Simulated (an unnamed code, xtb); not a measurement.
One start, two levels: GaCl2 (intended: SMILES [Cl][Ga][Cl]), all coordinates scaled by 1.25.

```xyz
3

Ga     0.2013     0.8983     0.0261
Cl    -1.0595    -0.1690    -2.1246
Cl     0.8581    -0.7293     2.0985
```
Charge 0, spin multiplicity 2.

With GFN2-xTB (xtb 6.7.1) the first stationary point (minimum) lies 29.0 kcal/mol below the start; the intended bonds are there; point group C2v.

**Question.** What does PBE0/def2-TZVP, unrestricted (unnamed code) give from the same start?

**Answer.** The same connectivity: the first stationary point (minimum) lies 43.2 kcal/mol below the start; the intended bonds are there; point group C2v.
Bonds (Å): Ga1–Cl2 2.160, Ga1–Cl3 2.160; angles (°): Cl2–Ga1–Cl3 119.2. GFN2-xTB: This xTB method has no spin polarisation; the multiplicity only sets the occupations.
PBE0: <S²> = 0.75. Bonds are judged by distance (1.2 times the sum of covalent radii, 1.32 for bridging hydrogen, 1.5 where pieces are held stiffly; atoms across a flat four-ring of two O, N, S or halogen bridges, and doubly bridged s-block atoms, are not joined).
